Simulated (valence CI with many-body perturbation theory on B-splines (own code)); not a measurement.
## E1 line list for Fr82+

Calculated by valence CI with perturbative core correlation (CI+MBPT): three valence electrons over a frozen Dirac-Fock core [He], radial functions for each j: 11 s, 11 p, 10 d, 8 f, 5 g, 2 h, with the one-electron correlation potential Σ1, the two-electron term Σ2, the three-electron term Σ3, Breit, model QED; selected CI, second order for the rest, scaled by the run's own slope (own B-spline code, finite nucleus).

The last digits are not significant, and no measured levels were compared; by estimate large intervals hold to a few tenths of a per cent, small ones and those within an open d or f shell to about a per cent.

Lines 101 to 150 of 589 in falling wavelength, among levels below 24456 eV, chosen from the strongest by gf and those to the six lowest levels. Wavelengths and rates use the calculated energies. Electric multipoles are in the length gauge, E1 and E2 with the static RPA response of the core. Weak lines are less certain than strong ones. Lines between different terms over intervals too small for the method are left out, as are lines whose strength nearly cancels. The highest levels of a list are the least certain.

Levels are named by their leading jj configuration (3d3/2^4 stands for four electrons in 3d with j = 3/2), which in mixed levels can hold well under half, so a name can repeat and another be missing. Letters in brackets count levels of one name in rising energy.

| λ vac (Å) | Upper | Lower | A (s⁻¹) | log gf | Branch % |
| --- | --- | --- | --- | --- | --- |
| 12.45 | (2p1/2 2p3/2 3d3/2) J=7/2 | (2p1/2 2p3/2 3p1/2) J=5/2 | 4.65e+12 | -0.06 | 2.5 |
| 12.44 | (2p1/2 2p3/2 3p3/2) J=3/2 [a] | (2p1/2 2p3/2 3s) J=3/2 [b] | 3.16e+12 | -0.53 | 0.3 |
| 12.44 | (2s 2p1/2 3d3/2) J=5/2 | (2s 2p1/2 3p1/2) J=3/2 | 4.56e+12 | -0.20 | 0.8 |
| 12.43 | (2p1/2 2p3/2 3d3/2) J=3/2 [a] | (2p1/2 2p3/2 3p1/2) J=1/2 | 2.59e+12 | -0.62 | 0.2 |
| 12.40 | (2s 2p3/2 3p3/2) J=3/2 [a] | (2s 2p3/2 3s) J=3/2 [a] | 5.46e+12 | -0.30 | 0.8 |
| 12.39 | (2s 2p3/2 3d3/2) J=1/2 [b] | (2s 2p3/2 3p1/2) J=1/2 | 4.07e+12 | -0.73 | 0.1 |
| 12.36 | (2s 2p1/2 3p3/2) J=3/2 [b] | (2s 2p1/2 3s) J=1/2 [b] | 3.73e+12 | -0.47 | 0.5 |
| 12.33 | (2p1/2 2p3/2 3p3/2) J=7/2 | (2p1/2 2p3/2 3s) J=5/2 | 6.28e+12 | 0.06 | 0.6 |
| 12.33 | (2p3/2^2 3p3/2) J=7/2 | (2p3/2^2 3s) J=5/2 | 7.20e+12 | 0.12 | 0.8 |
| 12.32 | (2p3/2^2 3p3/2) J=5/2 | (2p3/2^2 3s) J=5/2 | 3.78e+12 | -0.29 | 0.4 |
| 12.31 | (2p1/2 2p3/2 3d3/2) J=1/2 [a] | (2p1/2 2p3/2 3p1/2) J=1/2 | 4.25e+12 | -0.71 | 0.6 |
| 12.31 | (2s 2p1/2 3p3/2) J=1/2 | (2s 2p1/2 3s) J=1/2 [b] | 5.83e+12 | -0.58 | 0.5 |
| 12.28 | (2p1/2 2p3/2 3p3/2) J=5/2 [a] | (2p1/2 2p3/2 3s) J=3/2 [a] | 6.86e+12 | -0.03 | 0.8 |
| 12.27 | (2s 2p3/2 3p3/2) J=5/2 [b] | (2s 2p3/2 3s) J=3/2 [b] | 6.70e+12 | -0.04 | 1.2 |
| 12.21 | (2p1/2 2p3/2 3d3/2) J=5/2 [b] | (2p1/2 2p3/2 3p1/2) J=5/2 | 1.65e+12 | -0.65 | 0.0 |
| 12.19 | (2s 2p1/2 3d3/2) J=3/2 [b] | (2s 2p1/2 3p1/2) J=3/2 | 2.10e+12 | -0.73 | 0.0 |
| 12.16 | (2p3/2^2 3p3/2) J=3/2 [b] | (2p3/2^2 3s) J=1/2 | 6.61e+12 | -0.23 | 0.7 |
| 12.14 | (2s 2p3/2 3p3/2) J=7/2 | (2s 2p3/2 3s) J=5/2 | 7.38e+12 | 0.12 | 44.4 |
| 12.11 | (2s 2p3/2 3p3/2) J=5/2 [a] | (2s 2p3/2 3s) J=3/2 [a] | 3.19e+12 | -0.38 | 0.5 |
| 12.04 | (2s 2p3/2 3p3/2) J=1/2 [a] | (2s 2p3/2 3s) J=3/2 [a] | 6.45e+12 | -0.55 | 0.6 |
| 12.02 | (2p1/2^2 3p3/2) J=3/2 | (2p1/2^2 3s) J=1/2 | 6.97e+12 | -0.22 | 0.8 |
| 12.01 | (2p1/2 2p3/2 3p3/2) J=5/2 [b] | (2p1/2 2p3/2 3s) J=3/2 [b] | 3.29e+12 | -0.37 | 0.3 |
| 11.99 | (2s 2p1/2 3p3/2) J=5/2 | (2s 2p1/2 3s) J=3/2 | 6.68e+12 | -0.06 | 1.5 |
| 11.98 | (2s 2p3/2 3p3/2) J=3/2 [b] | (2s 2p3/2 3s) J=3/2 [b] | 3.47e+12 | -0.53 | 0.7 |
| 11.97 | (2s 2p1/2 3p3/2) J=3/2 [a] | (2s 2p1/2 3s) J=1/2 [a] | 7.13e+12 | -0.21 | 2.3 |
| 11.96 | (2s^2 3p3/2) J=3/2 | (2s^2 3s) J=1/2 | 7.76e+12 | -0.18 | 24.2 |
| 11.92 | (2p1/2 2p3/2 3p3/2) J=3/2 [b] | (2p1/2 2p3/2 3s) J=1/2 | 2.48e+12 | -0.68 | 0.3 |
| 11.89 | (2p1/2 2p3/2 3p3/2) J=5/2 [b] | (2p1/2 2p3/2 3s) J=5/2 | 3.48e+12 | -0.35 | 0.3 |
| 11.86 | (2s 2p3/2 3p3/2) J=3/2 [b] | (2s 2p3/2 3s) J=1/2 | 4.45e+12 | -0.42 | 0.9 |
| 11.86 | (2s 2p1/2 3p3/2) J=3/2 [b] | (2s 2p1/2 3s) J=3/2 | 3.62e+12 | -0.52 | 0.5 |
| 11.80 | (2s 2p3/2 3p3/2) J=1/2 [b] | (2s 2p3/2 3s) J=1/2 | 6.44e+12 | -0.57 | 7.2 |
| 11.77 | (2p1/2 2p3/2 3p3/2) J=3/2 [b] | (2p1/2 2p3/2 3s) J=3/2 [a] | 2.70e+12 | -0.65 | 0.3 |
| 11.72 | (2p3/2^2 3p3/2) J=3/2 [a] | (2p3/2^2 3s) J=3/2 | 6.04e+12 | -0.30 | 0.7 |
| 11.71 | (2s 2p3/2 3p3/2) J=5/2 [a] | (2s 2p3/2 3s) J=5/2 | 4.44e+12 | -0.26 | 0.7 |
| 11.63 | (2p1/2 2p3/2 3p3/2) J=1/2 [b] | (2p1/2 2p3/2 3s) J=3/2 [b] | 6.40e+12 | -0.59 | 0.8 |
| 6.245 | (2p1/2^2 5p1/2) J=1/2 | (2p1/2^2 4d3/2) J=3/2 | 2.36e+13 | -0.56 | 5.2 |
| 6.242 | (2s^2 5p1/2) J=1/2 | (2s^2 4d3/2) J=3/2 | 2.38e+13 | -0.56 | 12.5 |
| 6.241 | (2s 2p1/2 5p1/2) J=1/2 [a] | (2s 2p1/2 4d3/2) J=3/2 [a] | 2.35e+13 | -0.56 | 7.4 |
| 6.239 | (2s 2p1/2 5s) J=1/2 [b] | (2s 2p1/2 4p3/2) J=1/2 | 1.92e+13 | -0.65 | 7.8 |
| 6.239 | (2s 2p1/2 5p1/2) J=3/2 | (2s 2p1/2 4d3/2) J=5/2 | 1.76e+13 | -0.39 | 4.9 |
| 6.237 | (2s 2p1/2 5s) J=3/2 | (2s 2p1/2 4p3/2) J=3/2 [b] | 1.04e+13 | -0.62 | 3.9 |
| 6.237 | (2p1/2^2 5s) J=1/2 | (2p1/2^2 4p3/2) J=3/2 | 4.71e+13 | -0.26 | 19.5 |
| 6.234 | (2s 2p1/2 5s) J=3/2 | (2s 2p1/2 4p3/2) J=5/2 | 3.54e+13 | -0.08 | 13.3 |
| 6.232 | (2s 2p1/2 5s) J=1/2 [a] | (2s 2p1/2 4p3/2) J=3/2 [a] | 4.73e+13 | -0.26 | 18.4 |
| 6.228 | (2s^2 5s) J=1/2 | (2s^2 4p3/2) J=3/2 | 4.74e+13 | -0.26 | 17.3 |
| 6.224 | (2s 2p1/2 5s) J=1/2 [b] | (2s 2p1/2 4p3/2) J=3/2 [b] | 2.66e+13 | -0.51 | 10.8 |
| 5.967 | (2s 2p1/2 5p3/2) J=3/2 [b] | (2s 2p1/2 4d5/2) J=5/2 [b] | 1.02e+13 | -0.66 | 3.5 |
| 5.967 | (2p1/2^2 5p3/2) J=3/2 | (2p1/2^2 4d5/2) J=5/2 | 1.20e+13 | -0.59 | 3.8 |
| 5.963 | (2s 2p1/2 5p3/2) J=3/2 [a] | (2s 2p1/2 4d5/2) J=5/2 [a] | 1.20e+13 | -0.59 | 5.8 |
| 5.960 | (2s^2 5p3/2) J=3/2 | (2s^2 4d5/2) J=5/2 | 1.22e+13 | -0.58 | 11.4 |

Cost: the calculation behind this needed 94 s of wall time on one thread of Arm Neoverse V1. The host was shared with other jobs.
